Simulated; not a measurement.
The gradient vanishes at this geometry of SnH3(NH2) (point group C2v).

```xyz
7

Sn    -0.8350     0.0000     0.0000
N      1.2252     0.0000     0.0000
H      1.7943     0.8120     0.2468
H      1.7943    -0.8120    -0.2468
H     -0.6696     1.6880     0.5131
H     -2.6396     0.0000     0.0000
H     -0.6696    -1.6880    -0.5131
```
Charge 0, spin multiplicity 1.

Question: A frequency calculation with PBE-D3(BJ)/def2-TZVP with def2 ECPs, restricted follows. What does it show?

Answer: First-order saddle, 745i cm⁻¹. Harmonic wavenumbers (cm⁻¹): 745i, 383, 419, 503, 581, 620 (the lowest ones). The lowest imaginary mode moves mainly H6, H5, H7. Stepping along it and relaxing lowers the energy by 1.98 eV: the bonds are kept, in a shape that is tetrahedral (that point against this one: H–Sn 1.72/1.73 against 1.77/1.80 Å; sorted bond angles differing by up to 66°), and the point group is then Cs (minimum). The finite-difference Hessian keeps the D3 coordination weights fixed.
